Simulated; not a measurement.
Molecular dynamics of BF₃H₂

Input:

```yaml
crystal:
  periodic: [false, false, false]
  atoms:
    - { symbol: H, position_ang: [0.146356, -0.344407, -1.846051] }
    - { symbol: H, position_ang: [-0.491459, 0.069418, -1.817819] }
    - { symbol: F, position_ang: [1.381817, -0.025214, 0.73593] }
    - { symbol: B, position_ang: [0.085642, 0.068123, 0.91042] }
    - { symbol: F, position_ang: [-0.615661, -1.002564, 1.194204] }
    - { symbol: F, position_ang: [-0.506695, 1.234644, 0.823216] }
basis:
  gaussian: { orbitals: def2-SVP }
hamiltonian:
  xc: pbe0
md:
  timestep: 1.0
  n_steps: 100
  ensemble: nve
  temperature: 300.0
  initial_velocities: maxwell_boltzmann
  seed: 696284
```

Command:

```bash
$ dft run input.yaml --threads 1 --pin off --max-ram 2048MiB --backend cpu --events-out ev --progress --plain --runs-dir out
```

It starts from a relaxed structure.

Output, in part (one step line in 2, the closing report, with atoms numbered from 0):

```
md step     0: t =     0.00 fs  T =   300.0 K  F+E_penalty+E_count = -8848.02698746 eV  E_kin = 0.155112 eV  conserved = -8847.87187546 eV  (21 SCF iters)
md step     2: t =     2.00 fs  T =   188.8 K  F+E_penalty+E_count = -8847.95990624 eV  E_kin = 0.097592 eV  conserved = -8847.86231414 eV  (28 SCF iters)
md step     4: t =     4.00 fs  T =   260.3 K  F+E_penalty+E_count = -8848.00607980 eV  E_kin = 0.134565 eV  conserved = -8847.87151452 eV  (29 SCF iters)
md step     6: t =     6.00 fs  T =   150.2 K  F+E_penalty+E_count = -8847.93855093 eV  E_kin = 0.077641 eV  conserved = -8847.86090945 eV  (30 SCF iters)
md step     8: t =     8.00 fs  T =   220.8 K  F+E_penalty+E_count = -8847.98276152 eV  E_kin = 0.114139 eV  conserved = -8847.86862258 eV  (28 SCF iters)
md step    10: t =    10.00 fs  T =   160.7 K  F+E_penalty+E_count = -8847.94657106 eV  E_kin = 0.083093 eV  conserved = -8847.86347788 eV  (29 SCF iters)
md step    12: t =    12.00 fs  T =   208.6 K  F+E_penalty+E_count = -8847.97825436 eV  E_kin = 0.107833 eV  conserved = -8847.87042089 eV  (28 SCF iters)
md step    14: t =    14.00 fs  T =   163.0 K  F+E_penalty+E_count = -8847.95171601 eV  E_kin = 0.084275 eV  conserved = -8847.86744092 eV  (28 SCF iters)
md step    16: t =    16.00 fs  T =   134.9 K  F+E_penalty+E_count = -8847.93436630 eV  E_kin = 0.069729 eV  conserved = -8847.86463779 eV  (27 SCF iters)
md step    18: t =    18.00 fs  T =   163.4 K  F+E_penalty+E_count = -8847.95097896 eV  E_kin = 0.084497 eV  conserved = -8847.86648168 eV  (28 SCF iters)
md step    20: t =    20.00 fs  T =   154.4 K  F+E_penalty+E_count = -8847.94393373 eV  E_kin = 0.079856 eV  conserved = -8847.86407773 eV  (28 SCF iters)
md step    22: t =    22.00 fs  T =   240.4 K  F+E_penalty+E_count = -8847.99617205 eV  E_kin = 0.124302 eV  conserved = -8847.87187030 eV  (28 SCF iters)
md step    24: t =    24.00 fs  T =   153.0 K  F+E_penalty+E_count = -8847.94167159 eV  E_kin = 0.079093 eV  conserved = -8847.86257877 eV  (28 SCF iters)
md step    26: t =    26.00 fs  T =   232.1 K  F+E_penalty+E_count = -8847.99041469 eV  E_kin = 0.120009 eV  conserved = -8847.87040598 eV  (28 SCF iters)
md step    28: t =    28.00 fs  T =   137.7 K  F+E_penalty+E_count = -8847.93099464 eV  E_kin = 0.071209 eV  conserved = -8847.85978530 eV  (28 SCF iters)
md step    30: t =    30.00 fs  T =   244.0 K  F+E_penalty+E_count = -8847.99649906 eV  E_kin = 0.126149 eV  conserved = -8847.87035044 eV  (29 SCF iters)
md step    32: t =    32.00 fs  T =   170.9 K  F+E_penalty+E_count = -8847.95105560 eV  E_kin = 0.088369 eV  conserved = -8847.86268664 eV  (23 SCF iters)
md step    34: t =    34.00 fs  T =   255.1 K  F+E_penalty+E_count = -8848.00365976 eV  E_kin = 0.131878 eV  conserved = -8847.87178129 eV  (28 SCF iters)
md step    36: t =    36.00 fs  T =   173.5 K  F+E_penalty+E_count = -8847.95408182 eV  E_kin = 0.089724 eV  conserved = -8847.86435803 eV  (29 SCF iters)
md step    38: t =    38.00 fs  T =   183.4 K  F+E_penalty+E_count = -8847.96108763 eV  E_kin = 0.094804 eV  conserved = -8847.86628346 eV  (27 SCF iters)
md step    40: t =    40.00 fs  T =   165.7 K  F+E_penalty+E_count = -8847.95058635 eV  E_kin = 0.085688 eV  conserved = -8847.86489797 eV  (29 SCF iters)
md step    42: t =    42.00 fs  T =   187.2 K  F+E_penalty+E_count = -8847.96393480 eV  E_kin = 0.096765 eV  conserved = -8847.86716946 eV  (28 SCF iters)
md step    44: t =    44.00 fs  T =   221.3 K  F+E_penalty+E_count = -8847.98513924 eV  E_kin = 0.114411 eV  conserved = -8847.87072859 eV  (28 SCF iters)
md step    46: t =    46.00 fs  T =   143.7 K  F+E_penalty+E_count = -8847.93761090 eV  E_kin = 0.074323 eV  conserved = -8847.86328776 eV  (28 SCF iters)
md step    48: t =    48.00 fs  T =   189.7 K  F+E_penalty+E_count = -8847.96692600 eV  E_kin = 0.098100 eV  conserved = -8847.86882649 eV  (28 SCF iters)
md step    50: t =    50.00 fs  T =   105.0 K  F+E_penalty+E_count = -8847.91489553 eV  E_kin = 0.054306 eV  conserved = -8847.86058905 eV  (28 SCF iters)
md step    52: t =    52.00 fs  T =   204.6 K  F+E_penalty+E_count = -8847.97719045 eV  E_kin = 0.105764 eV  conserved = -8847.87142664 eV  (27 SCF iters)
md step    54: t =    54.00 fs  T =   118.8 K  F+E_penalty+E_count = -8847.92372291 eV  E_kin = 0.061417 eV  conserved = -8847.86230633 eV  (28 SCF iters)
md step    56: t =    56.00 fs  T =   220.2 K  F+E_penalty+E_count = -8847.98572265 eV  E_kin = 0.113863 eV  conserved = -8847.87185957 eV  (28 SCF iters)
md step    58: t =    58.00 fs  T =   122.1 K  F+E_penalty+E_count = -8847.92468399 eV  E_kin = 0.063106 eV  conserved = -8847.86157752 eV  (29 SCF iters)
md step    60: t =    60.00 fs  T =   175.7 K  F+E_penalty+E_count = -8847.95885045 eV  E_kin = 0.090832 eV  conserved = -8847.86801882 eV  (27 SCF iters)
md step    62: t =    62.00 fs  T =   132.5 K  F+E_penalty+E_count = -8847.93203579 eV  E_kin = 0.068519 eV  conserved = -8847.86351661 eV  (22 SCF iters)
md step    64: t =    64.00 fs  T =   209.8 K  F+E_penalty+E_count = -8847.97828353 eV  E_kin = 0.108472 eV  conserved = -8847.86981179 eV  (28 SCF iters)
md step    66: t =    66.00 fs  T =   218.2 K  F+E_penalty+E_count = -8847.98127124 eV  E_kin = 0.112805 eV  conserved = -8847.86846608 eV  (22 SCF iters)
md step    68: t =    68.00 fs  T =   191.5 K  F+E_penalty+E_count = -8847.96354565 eV  E_kin = 0.099025 eV  conserved = -8847.86452078 eV  (28 SCF iters)
md step    70: t =    70.00 fs  T =   213.2 K  F+E_penalty+E_count = -8847.97735237 eV  E_kin = 0.110252 eV  conserved = -8847.86710060 eV  (28 SCF iters)
md step    72: t =    72.00 fs  T =   165.2 K  F+E_penalty+E_count = -8847.94844410 eV  E_kin = 0.085437 eV  conserved = -8847.86300721 eV  (29 SCF iters)
md step    74: t =    74.00 fs  T =   244.9 K  F+E_penalty+E_count = -8847.99843097 eV  E_kin = 0.126603 eV  conserved = -8847.87182770 eV  (28 SCF iters)
md step    76: t =    76.00 fs  T =   153.5 K  F+E_penalty+E_count = -8847.94183880 eV  E_kin = 0.079348 eV  conserved = -8847.86249088 eV  (28 SCF iters)
md step    78: t =    78.00 fs  T =   233.7 K  F+E_penalty+E_count = -8847.99185884 eV  E_kin = 0.120809 eV  conserved = -8847.87105010 eV  (28 SCF iters)
md step    80: t =    80.00 fs  T =   109.6 K  F+E_penalty+E_count = -8847.91670095 eV  E_kin = 0.056673 eV  conserved = -8847.86002832 eV  (28 SCF iters)
md step    82: t =    82.00 fs  T =   169.2 K  F+E_penalty+E_count = -8847.95714499 eV  E_kin = 0.087471 eV  conserved = -8847.86967411 eV  (24 SCF iters)
md step    84: t =    84.00 fs  T =    81.9 K  F+E_penalty+E_count = -8847.90488912 eV  E_kin = 0.042325 eV  conserved = -8847.86256424 eV  (21 SCF iters)
md step    86: t =    86.00 fs  T =   176.3 K  F+E_penalty+E_count = -8847.96252691 eV  E_kin = 0.091173 eV  conserved = -8847.87135428 eV  (28 SCF iters)
md step    88: t =    88.00 fs  T =   139.5 K  F+E_penalty+E_count = -8847.93756386 eV  E_kin = 0.072102 eV  conserved = -8847.86546232 eV  (29 SCF iters)
md step    90: t =    90.00 fs  T =   154.8 K  F+E_penalty+E_count = -8847.94599950 eV  E_kin = 0.080020 eV  conserved = -8847.86597988 eV  (28 SCF iters)
md step    92: t =    92.00 fs  T =   144.6 K  F+E_penalty+E_count = -8847.94016983 eV  E_kin = 0.074759 eV  conserved = -8847.86541051 eV  (28 SCF iters)
md step    94: t =    94.00 fs  T =   146.5 K  F+E_penalty+E_count = -8847.94170808 eV  E_kin = 0.075732 eV  conserved = -8847.86597656 eV  (29 SCF iters)
md step    96: t =    96.00 fs  T =   210.9 K  F+E_penalty+E_count = -8847.98010276 eV  E_kin = 0.109056 eV  conserved = -8847.87104671 eV  (28 SCF iters)
md step    98: t =    98.00 fs  T =   161.5 K  F+E_penalty+E_count = -8847.94656668 eV  E_kin = 0.083480 eV  conserved = -8847.86308657 eV  (28 SCF iters)
md step   100: t =   100.00 fs  T =   243.1 K  F+E_penalty+E_count = -8847.99540674 eV  E_kin = 0.125713 eV  conserved = -8847.86969413 eV  (24 SCF iters)
Total energy: -8847.99542837 eV, -325.1578346058 hartree
Atom 0 at    -0.308520     1.252235    -2.821005 Å, force     0.119511     0.180201     0.714325 eV/Å
Atom 1 at    -0.195606     1.445449    -2.070739 Å, force    -0.125615    -0.181959    -0.704982 eV/Å
Atom 2 at     1.383531    -0.053905     0.780269 Å, force     0.160203    -0.219735    -0.019251 eV/Å
Atom 3 at     0.086240     0.010402     0.928040 Å, force     0.090767     0.450257     0.052105 eV/Å
Atom 4 at    -0.596067    -1.001095     1.387040 Å, force    -0.080565    -0.268991     0.028790 eV/Å
Atom 5 at    -0.519906     1.136988     0.641163 Å, force    -0.164301     0.040226    -0.070986 eV/Å
Dipole moment:    -0.003004    -0.024881     0.002504 e Å
```

All steps were run. The conserved energy stayed within 2 meV per atom of its start (net change 0.36 meV per atom), so the integration is sound. The temperature averaged 0.57 of the 300 K drawn at the start: a run that starts near a minimum puts about half its kinetic energy into the potential. A run of 0.1 ps of so small a system gives no equilibrium averages.

The same pairs are bonded in the first frame and the last. Pairs count as bonded within 1.25 times the sum of covalent radii (0.12 Å more for H–H).

Last frame:

```xyz
6
Properties=species:S:1:pos:R:3
H -0.308 1.252 -2.821
H -0.196 1.445 -2.071
F 1.383 -0.054 0.780
B 0.086 0.010 0.928
F -0.596 -1.001 1.387
F -0.520 1.137 0.641
```

Run time: 3.2 min on 1 thread of Intel(R) Xeon(R) Platinum 8259CL CPU @ 2.50GHz (Skylake/Cascade Lake), on a shared host, peak memory 0.13 GiB.
